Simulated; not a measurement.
A made-up structure of CH₄BNS, singlet:

```xyz
8
angstrom
S -1.2553 1.4617 -0.2095
C 0.0112 0.4159 0.5160
B 0.9261 -0.5337 -0.3074
N -0.0950 -1.0342 0.4100
H -0.8699 1.3635 -1.4920
H 0.2862 0.8087 1.4923
H -1.9310 2.4503 0.4355
H -0.7969 -1.7062 0.6646
```

It is relaxed with PBE-D4/def2-SVP and then PBE0-D4/def2-TZVP. Atoms count as bonded within 1.22 times the sum of their covalent radii (H–H: 0.88 Å). The end point is not checked to be a true minimum.

**Question.** Does its bonding change? (Judge from chemistry; the calculation decides.)

**Answer.** By the calculation: Yes. Formed: B3–H5; broken: S1–H5.

Where it ends: The first stage lowers the energy by 5.40 eV in 23 steps. It ends as CH₄BNS ([SH][CH]1[BH][NH]1):
```csv
atom,x (Å),y (Å),z (Å)
S1,-1.7308,1.5705,1.0797
C2,-0.2469,0.6046,0.7808
B3,0.2543,0.2030,-0.6351
N4,-0.3467,-0.7066,0.1516
H5,0.7165,0.4202,-1.7017
H6,0.4086,0.6748,1.6460
H7,-1.9274,2.0083,-0.1744
H8,-0.8522,-1.5488,0.3623
```

Labels in which every atom is bracketed show which atoms are joined, not bond orders.

For scale, one of the runs: PBE0-D4/def2-TZVP relaxation, 154 basis functions, launched by `dft run in.yaml --threads 2 --pin off --events-out ev --progress --plain --max-ram 4352MiB`. The run took about 25 s on 2 CPU threads of an Arm Neoverse V2 (shared host).
